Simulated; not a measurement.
One arrangement of a pair

The pair of HBr (SMILES Br, atoms 1–2) and CH₂F₂ (SMILES FCF, atoms 3–7), both closed shells, in one local arrangement (a lower one may exist), relaxed at PBE0-D4/def2-TZVP:

Br1  (-0.248, 0.782, -2.833)
H2  (-0.328, -0.332, -1.951)
F3  (0.046, -1.074, 0.091)
C4  (0.176, -0.044, 0.972)
F5  (-0.999, 0.114, 1.613)
H6  (0.948, -0.311, 1.698)
H7  (0.404, 0.865, 0.410)
(Å)

Program: an electronic-structure code. Basis: def2-TZVPPD, with def2-QZVPPD for the basis limit. Cores are frozen in the correlated methods. Filled d shells of the heavier atoms are correlated. The def2 sets are not built for correlating such inner shells, so the correlated values are less sure here. B3LYP uses VWN-RPA correlation. Extrapolation: Hartree–Fock as exp(−7.88 √X), correlation as X^−2.97. Interaction energies count from these two fragments, frozen as in the pair, with the counterpoise correction; negative means bound.

Task: What is the interaction energy by CCSD(T) at an estimated basis limit (MP2 extrapolated from triple and quadruple zeta, plus CCSD(T) − MP2 in triple zeta)? (Judge from chemistry; the value comes from the calculation.)

Result: The calculation gives: -2.37 kcal/mol. Hartree–Fock alone gives -0.49 kcal/mol at the basis limit. It counts from the two fragments frozen as in the pair.

The same quantity by other methods in triple zeta, and each one's difference from that estimate:
| method | E_int (kcal/mol) | difference |
| --- | --- | --- |
| PBE-D4 | -2.45 | -0.08 |
| revPBE-D4 | -1.98 | 0.39 |
| BLYP-D4 | -2.11 | 0.26 |
| r2SCAN-D4 | -2.35 | 0.02 |
| B97M-V | -2.30 | 0.07 |
| PBE0-D4 | -2.34 | 0.03 |
| B3LYP-D4 | -2.28 | 0.09 |
| HSE06-D4 | -2.34 | 0.03 |
| wB97X-V | -2.26 | 0.11 |
| wB97M-V | -2.21 | 0.16 |
| B2PLYP | -1.57 | 0.80 |
| HF | -0.49 | 1.88 |
| MP2 | -2.11 | 0.26 |
| CCSD | -1.71 | 0.66 |
| CCSD(T) | -1.96 | 0.41 |
Differences are method less estimate.

Task: Which atoms make the shortest contact between the fragments?

Result: H2 and F3, 2.20 Å apart.

Basis-set superposition shift (counterpoise-corrected less uncorrected): CCSD(T) 0.74; MP2 0.73; HF 0.10; PBE0-D4 0.10; wB97M-V 0.10 kcal/mol.

T1 diagnostic: at most 0.012.

For scale, one of the runs: CCSD(T)/def2-TZVPPD, 225 basis functions, launched by `dft run in.yaml --threads 4 --pin off --events-out ev --progress --plain --max-ram 9574MiB`. The run took 2.9 min on 4 CPU threads of an AMD EPYC 7R43 (shared host), with 4 GiB of host memory at its peak.
